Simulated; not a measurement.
Program: an electronic-structure code. Geometries: PBE0-D4/def2-TZVP. ΔE: electronic, gas phase. CCSD(T)/CBS is the MP2 limit (def2-TZVPP, def2-QZVPP) plus CCSD(T) − MP2 in def2-TZVPP, frozen cores. This one scheme is used for every species. Functionals use def2-TZVPP. B3LYP here is the variant with VWN-RPA as its local correlation; programs differ in this. def2 core potentials past Kr. For Br, Hf outer-core shells are correlated without core-valence functions, which leaves a few kJ/mol of doubt a bond. Scalar relativity is left out up to krypton.

Reaction (ligand exchange at the Hf–C bond): `[CH3][Hf]([F])([F])[Br]` + HBr → `[F][Hf]([F])([Br])[Br]` + CH₄

`[CH3][Hf]([F])([F])[Br]`:

Cartesian coordinates in Å:
```
C -0.436 -1.080 0.031
Hf 0.446 0.924 0.073
F -0.059 1.657 1.744
F 2.317 0.649 -0.020
Br -0.479 2.175 -1.890
H -1.529 -1.030 0.099
H -0.076 -1.694 0.864
H -0.183 -1.601 -0.900
```

HBr:

Z-matrix (Å, degrees):
```
Br
H 1 1.420
```

`[F][Hf]([F])([Br])[Br]`:

Z-matrix (Å, degrees):
```
Hf
F 1 1.883
Br 1 2.486 2 109.4
Br 1 2.486 2 109.4 3 121.9
F 1 1.883 2 108.1 3 -119.0
```

CH₄:

Z-matrix (Å, degrees):
```
C
H 1 1.090
H 1 1.090 2 109.5
H 1 1.090 2 109.5 3 -120.0
H 1 1.090 2 109.5 3 120.0
```

Problem. Is it downhill or uphill in electronic energy at CCSD(T)/CBS, and by how much? (Estimate.)

Solution. Computed: Downhill: ΔE = -199.5 kJ/mol.

Problem. What do these levels give: BLYP-D4, B3LYP-D4, r2SCANh-D4, r2SCAN0-D4, ωB97X-V, revPBE, PBE0, B3LYP, CAM-B3LYP, MP2/def2-SVP, CCSD/def2-SVP, MP2/def2-QZVPP? (An estimate is asked.)

Solution. The program gave: BLYP-D4 -196.9, B3LYP-D4 -200.6, r2SCANh-D4 -204.2, r2SCAN0-D4 -204.9, ωB97X-V -198.7, revPBE -195.1, PBE0 -199.1, B3LYP -200.0, CAM-B3LYP -198.6, MP2/def2-SVP -207.7, CCSD/def2-SVP -199.3, MP2/def2-QZVPP -206.5 kJ/mol.

Largest T1 diagnostic among the species: 0.014.

In def2-TZVPP, CCSD(T) changes the Hartree–Fock value by +15.4 kJ/mol (the triples alone add −0.9 kJ/mol) and MP2 changes it by +8.1 kJ/mol. From PBE to PBE0 (25 % exact exchange), in def2-TZVPP and without D4, ΔE moves by −4.3 kJ/mol.

Wall-clock times of runs on species here (2 to 8 atoms): BLYP-D4/def2-TZVPP single point (4 runs), 0.25 to 2.6 s each on 2 to 4 threads; B3LYP-D4/def2-TZVPP single point (4 runs), 0.4 to 6.5 s each on 2 to 4 threads; r2SCAN0-D4/def2-TZVPP single point (4 runs), 0.5 to 7.5 s each on 2 to 4 threads; CCSD(T)/def2-QZVPP single point (2 runs), 4.8 to 6.5 s each on 2 threads; MP2/def2-QZVPP single point (2 runs), 16 to 18 s each on 4 threads; PBE0-D4/def2-TZVP vibrational analysis (4 runs), 1.7 s to 2 min each on 2 to 4 threads. They ran on various AMD EPYC and Arm Neoverse processors (where recorded). Some hosts were shared with other jobs. The program was a development build.
